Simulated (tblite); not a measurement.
Parent: `[CH2:1]=[C:2]([F:3])[SiH:4]1[SiH2:5][O:6][SiH2:7]1` with C1–C2–Si4–Si5 137°, C2H7FOSi3.

The geometries are computed with GFN2-xTB (gas phase). One conformer each, not checked by frequencies here.

```csv
coordinate of the parent,value
C1=C2,1.322 Å
C2–F3,1.364 Å
C2–Si4,1.894 Å
Si4–Si5,2.354 Å
Si5–O6,1.663 Å
O6–Si7,1.662 Å
Si4–Si7,2.353 Å
C1–C2–F3,118.2°
C1–C2–Si4,128.9°
F3–C2–Si4,112.9°
C2–Si4–Si5,118.1°
C2–Si4–Si7,118.1°
Si5–Si4–Si7,73.6°
Si4–Si5–O6,85.1°
Si5–O6–Si7,116.0°
Si4–Si7–O6,85.1°
```

Problem. How does the shared frame change in `[CH2:1]=[C:2]([F:3])[Si:4]1([CH2:5][F:6])[SiH2:7][O:8][SiH2:9]1` with C1–C2–Si4–C5 -177°, C2–Si4–C5–F6 -177°, C3H8F2OSi3? Atoms pair as C1 = C1, C2 = C2, F3 = F3, Si4 = Si4, Si5 = Si7, O6 = O8, Si7 = Si9 (parent first).

Solution. 
```csv
parent,relative,value in the relative,change
C1=C2,C1=C2,1.323 Å,+0.001
C2–F3,C2–F3,1.362 Å,-0.002
C2–Si4,C2–Si4,1.910 Å,+0.016
Si4–Si5,Si4–Si7,2.365 Å,+0.011
Si5–O6,Si7–O8,1.662 Å,-0.001
O6–Si7,O8–Si9,1.661 Å,-0.001
Si4–Si7,Si4–Si9,2.364 Å,+0.011
C1–C2–F3,C1–C2–F3,118.3°,+0.1
C1–C2–Si4,C1–C2–Si4,127.4°,-1.5
F3–C2–Si4,F3–C2–Si4,114.3°,+1.4
C2–Si4–Si5,C2–Si4–Si7,119.0°,+0.9
C2–Si4–Si7,C2–Si4–Si9,119.3°,+1.2
Si5–Si4–Si7,Si7–Si4–Si9,73.8°,+0.2
Si4–Si5–O6,Si4–Si7–O8,84.3°,-0.8
Si5–O6–Si7,Si7–O8–Si9,117.5°,+1.5
Si4–Si7–O6,Si4–Si9–O8,84.3°,-0.8
```

Of the parent's bonds, C2–Si4 changes most (+0.016 Å). Bonds of the relative outside the shared frame: Si4–C5 1.933, C5–F6 1.381 Å.

Cost: of two timed runs behind this (GFN2-xTB geometry optimisation; inputs of 14 to 17 atoms), the shorter took 0.47 s of wall time and the longer 2.6 s, on one thread of Arm Neoverse N1 or Arm Neoverse V1. The hosts were shared, so the times are rough.
